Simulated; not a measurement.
Problem. Isoelectronic series with 10 electrons, each ion in its NIST ground configuration. All-electron calculation, Dirac Kohn-Sham, LDA (Slater exchange, Perdew-Wang correlation), spin-unpolarised, spherical densities, finite nucleus; Fermi nuclear charge, rms radius of each element as measured or else 0.836 A^(1/3) + 0.57 fm. Program: a radial shooting solver on a logarithmic mesh with Libxc functionals. Total energies (hartree) and mean radii <r> (bohr) (* marks an orbital that is empty in some or all of the ions):

ion    configuration  E (hartree)  3p1/2*  3s1/2*    2p3/2    2p1/2    2s1/2
Pa81+           [Ne]  -17700.0307  0.1276  0.1375  0.05556  0.04588  0.05672
Cm86+           [Ne]  -20080.9694  0.1179  0.1273  0.05228  0.04190  0.05221
Sg96+           [Ne]  -25587.4018  0.1006  0.1094  0.04664  0.03474  0.04417

Estimate the row of Md91+ ([Ne]).

Solution. E (hartree) -22698.9680; 3p1/2* 0.1089; 3s1/2* 0.1180; 2p3/2 0.04932; 2p1/2 0.03821; 2s1/2 0.04805.

Timing: 4 timed runs behind this took 0.03 s of wall time each, on one thread (processor not recorded).
